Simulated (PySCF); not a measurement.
Two-component Hartree-Fock for Ds(101+) (darmstadtium, charge +101)

Start: [He] 2s2 2p5; 2p1/2 filled at m_j = -1/2, +1/2; 2p3/2 filled at m_j = -1/2, +1/2, +3/2. Calculated with PySCF 2.14 in an even-tempered Gaussian basis (15 s from 120 bohr⁻², ratio 2.4; 14 p from 150 bohr⁻², ratio 2.4; 5 d from 510 bohr⁻², ratio 2.6; 4 f from 760 bohr⁻², ratio 2.6): generalised Hartree-Fock with the X2C-1e Hamiltonian and a Gaussian nucleus; one run each with spin-orbit coupling (SO) switched off, then screened by Boettger's factors.

| spinor shell | electrons | ε, spin-free (eV) | ε, screened SO (eV) | weight of nominal j (screened SO) | rms radius, screened SO (bohr) |
| --- | --- | --- | --- | --- | --- |
| 1s1/2 | 2 | -195958.6 | -195696.4 | 1.000 | 0.0112 |
| 2s1/2 | 2 | -48968.7 | -48894.5 | 1.000 | 0.0452 |
| 2p1/2 | 2 | -40309.3 | -48095.5 | 1.000 | 0.0369 |
| 2p3/2 | 3 | -40309.3 | -38010.5 | 1.000 | 0.0485 |

```json
{"quantity": "E (hartree)", "spin-free": "-26393.01412", "screened SO": "-26720.59834"}
{"quantity": "M_J", "spin-free": "3/2", "screened SO": "3/2"}
{"quantity": "⟨J²⟩", "spin-free": "3.750", "screened SO": "3.750"}
{"quantity": "⟨L²⟩", "spin-free": "2.000", "screened SO": "2.184"}
{"quantity": "⟨S²⟩", "spin-free": "0.750", "screened SO": "0.935"}
```

Each row is a mean over spinors that exchange with the open shell spreads, by up to 112.21 eV (2s1/2).

Breit and QED terms are absent; they matter most for the inner s and p1/2 levels.

Densities and radii are taken from the X2C orbitals without a picture-change correction, which distorts them close to the nucleus.

Without spin-orbit coupling the j labels of p, d and f shells carry no meaning; the spin-free column gives the mean over the occupied spinors of each nl shell.

Two timed runs behind this needed 3.9 s of wall time each, on one thread of Arm Neoverse V2. The hosts were shared, so the times are rough. Work shared with other runs, such as the integrals, isn't counted.
